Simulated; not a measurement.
Species: the bohrium ion Bh2+. Configuration: [Rn] 5f14 6d4 7s1 (the NIST ground configuration). All-electron calculation, scalar-relativistic Kohn-Sham, XLYP, spin-unpolarised, spherical densities, finite nucleus; Fermi nuclear charge, rms radius 5.97 fm (estimated from 0.836 A^(1/3) + 0.57 fm). Program: a radial shooting solver on a logarithmic mesh with Libxc functionals.

Local quantities along the radius. ELF = 1/(1 + alpha^2) is the electron localisation function; alpha = (tau - tau_W)/tau_unif compares the Pauli kinetic energy density with that of the uniform gas; s = |grad rho|/(2 (3 pi^2)^(1/3) rho^(4/3)) is the reduced gradient. tau is taken from the large components.

| r (bohr) | ELF | alpha | s |
|---|---|---|---|
| 0.0008922 | 1.000 | 0.01713 | 1.007 |
| 0.001047 | 1.000 | 0.01926 | 0.9402 |
| 0.001229 | 1.000 | 0.02190 | 0.8833 |
| 0.001442 | 0.999 | 0.02523 | 0.8354 |
| 0.001692 | 0.999 | 0.02950 | 0.7960 |
| 0.001986 | 0.999 | 0.03508 | 0.7649 |
| 0.00233 | 0.998 | 0.04253 | 0.7416 |
| 0.002735 | 0.997 | 0.05270 | 0.7260 |
| 0.003209 | 0.996 | 0.06695 | 0.7181 |
| 0.003766 | 0.992 | 0.08746 | 0.7176 |
| 0.004419 | 0.986 | 0.1178 | 0.7243 |
| 0.005186 | 0.974 | 0.1640 | 0.7375 |
| 0.006086 | 0.947 | 0.2360 | 0.7552 |
| 0.007142 | 0.891 | 0.3496 | 0.7732 |
| 0.008381 | 0.783 | 0.5262 | 0.7825 |
| 0.009835 | 0.620 | 0.7832 | 0.7678 |
| 0.01154 | 0.453 | 1.098 | 0.7094 |
| 0.01354 | 0.352 | 1.356 | 0.5977 |
| 0.01589 | 0.341 | 1.392 | 0.4567 |
| 0.01865 | 0.416 | 1.185 | 0.3405 |
| 0.02189 | 0.552 | 0.9015 | 0.2872 |
| 0.02569 | 0.679 | 0.6870 | 0.2952 |
| 0.03014 | 0.746 | 0.5834 | 0.3427 |
| 0.03537 | 0.739 | 0.5943 | 0.4079 |
| 0.04151 | 0.645 | 0.7425 | 0.4655 |
| 0.04871 | 0.476 | 1.048 | 0.4710 |
| 0.05717 | 0.356 | 1.344 | 0.3791 |
| 0.06709 | 0.386 | 1.262 | 0.2442 |
| 0.0781 | 0.532 | 0.9380 | 0.1940 |
| 0.09165 | 0.670 | 0.7013 | 0.2420 |
| 0.1076 | 0.687 | 0.6745 | 0.3395 |
| 0.1262 | 0.553 | 0.8984 | 0.4208 |
| 0.1481 | 0.363 | 1.325 | 0.3787 |
| 0.1738 | 0.363 | 1.325 | 0.2134 |
| 0.204 | 0.557 | 0.8911 | 0.1634 |
| 0.2394 | 0.697 | 0.6597 | 0.2572 |
| 0.2809 | 0.674 | 0.6951 | 0.4056 |
| 0.3296 | 0.477 | 1.048 | 0.5251 |
| 0.3868 | 0.293 | 1.552 | 0.4363 |
| 0.4539 | 0.397 | 1.232 | 0.2327 |
| 0.5327 | 0.606 | 0.8059 | 0.2338 |
| 0.6251 | 0.639 | 0.7517 | 0.3371 |
| 0.7336 | 0.558 | 0.8897 | 0.4327 |
| 0.8609 | 0.475 | 1.052 | 0.4826 |
| 1.01 | 0.463 | 1.077 | 0.5054 |
| 1.186 | 0.498 | 1.004 | 0.5557 |
| 1.391 | 0.503 | 0.9946 | 0.6525 |
| 1.633 | 0.439 | 1.129 | 0.7745 |
| 1.916 | 0.346 | 1.375 | 0.8973 |
| 2.248 | 0.279 | 1.606 | 1.037 |
| 2.639 | 0.241 | 1.775 | 1.272 |
| 3.096 | 0.195 | 2.034 | 1.717 |
| 3.634 | 0.123 | 2.670 | 2.534 |
| 4.264 | 0.052 | 4.249 | 4.069 |
| 5.004 | 0.014 | 8.490 | 7.270 |
| 5.872 | 0.002 | 22.37 | 14.76 |
| 6.891 | 0.000 | 79.68 | 33.68 |

On this mesh the ELF has minima near r = 0.016, 0.057, 0.15, 0.39 bohr, which separate the shells, and maxima near 0.030 (0.75), 0.11 (0.69), 0.24 (0.70), 0.63 (0.64), 1.4 (0.50).

Cost: the calculation behind this took 0.2 s of wall time on one thread (processor not recorded).
